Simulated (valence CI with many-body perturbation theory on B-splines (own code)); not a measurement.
Fm LXI: magnetic and hyperfine properties of the levels

Level of theory: relativistic CI+MBPT: four valence electrons over a frozen Dirac-Fock core [Kr], radial functions for each j: 7 s, 7 p, 8 d, 6 f, 4 g, 1 h, with the one-electron correlation potential Σ1, the two-electron term Σ2, the three-electron term Σ3, Breit, model QED; selected CI, second order for the rest, scaled by the run's own slope (own B-spline code, finite nucleus).

The last digits are not significant, and no measured levels were compared; by estimate large intervals hold to a few tenths of a per cent, small ones and those within an open d or f shell to about a per cent. Excitations out of the core, of the other parity, are not computed and may begin above about 210 eV (a cautious bound); beyond it only levels of the ground parity were kept, without lifetimes.

A/g_I is the dipole constant over the nuclear g factor μ/I (μ in nuclear magnetons, uniformly magnetised nucleus), B/Q the quadrupole constant per barn. Both hold the static response of the core; the bare values leave it out. Large factors of s and p1/2 electrons are usually good to 5 to 10 %; those of open d and f shells near neutrality can be off by tens of per cent, and small factors of p3/2, d and f electrons come from cancelling terms and can be off by a factor of two or in sign, in half-filled shells by more. B is blank for J = 1/2, where it vanishes, and for nearly pure S terms. Energies count from the lowest level. Levels with J = 0 are left out.

Levels are named by their leading jj configuration (3d3/2^4 stands for four electrons in 3d with j = 3/2), which in mixed levels can hold well under half, so a name can repeat and another be missing. Letters in brackets count levels of one name in rising energy.

```csv
Level,E (eV),g,A/g_I (MHz),A/g_I bare,B/Q (MHz/b),B/Q bare
(4d3/2^3 4d5/2) J=1,83.82,1.492,-12800,-9440,15400,14700
(4d3/2^3 4d5/2) J=4,91.39,1.049,56500,56700,-221,-1080
(4d3/2^3 4d5/2) J=2,93.60,1.168,38100,39200,68900,66700
(4d3/2^3 4d5/2) J=3,95.29,1.088,51000,51600,54500,52500
(4d3/2^2 4d5/2^2) J=2 [a],172.54,1.348,5790,8090,29900,28900
(4d3/2^2 4d5/2^2) J=4 [a],175.12,1.130,44100,45000,-27900,-27500
(4d3/2^2 4d5/2^2) J=3 [a],175.99,1.195,32700,34000,10300,9890
(4d3/2^2 4d5/2^2) J=5,178.38,1.082,50100,50600,47000,45200
(4d3/2^2 4d5/2^2) J=6,180.54,1.062,54000,54300,61000,58600
(4d3/2^2 4d5/2^2) J=1,181.52,1.021,63000,63100,11900,11400
(4d3/2^2 4d5/2^2) J=3 [b],182.81,1.037,59600,59800,8570,8260
(4d3/2^2 4d5/2^2) J=4 [b],183.87,1.031,57900,58000,-8530,-7900
(4d3/2^2 4d5/2^2) J=2 [b],184.73,1.062,53700,54000,32600,31500
(4d3/2^2 4d5/2^2) J=2 [c],192.19,0.954,72500,72100,-10400,-10300
(4d3/2^2 4d5/2^2) J=4 [c],195.15,1.167,38200,39300,89400,86400
(4d3/2^2 4d5/2^2) J=2 [d],203.18,1.076,53400,53900,-44200,-42500
(4d3/2 4d5/2^3) J=4 [a],264.21,1.183,34100,35300,-60400,-58600
(4d3/2 4d5/2^3) J=3 [a],264.71,1.238,22900,24400,8560,8590
(4d3/2 4d5/2^3) J=1 [a],267.74,1.080,44400,44700,21300,20200
(4d3/2 4d5/2^3) J=5,269.13,1.133,42800,43600,-37800,-36700
(4d3/2 4d5/2^3) J=6,269.63,1.085,49200,49700,75900,73800
(4d3/2 4d5/2^3) J=2 [a],273.61,1.049,57300,57600,43400,41500
(4d3/2 4d5/2^3) J=3 [b],274.81,1.082,50200,50700,10500,10700
(4d3/2 4d5/2^3) J=1 [b],283.33,1.372,8590,11200,-41100,-39500
(4d3/2 4d5/2^3) J=3 [c],283.64,1.054,54600,54800,75700,72800
(4d3/2 4d5/2^3) J=4 [b],283.97,1.051,55000,55200,72900,70800
(4d3/2 4d5/2^3) J=2 [b],285.59,1.115,45600,46300,-100000,-96600
(4d5/2^4) J=4,359.61,1.174,34200,35200,-62400,-60000
(4d5/2^4) J=2,364.89,1.153,35000,35800,46400,44700
```

Run time: the calculation behind this took 69 s of wall time on one thread of Intel Xeon at 2.3 GHz. The host was shared with other jobs.
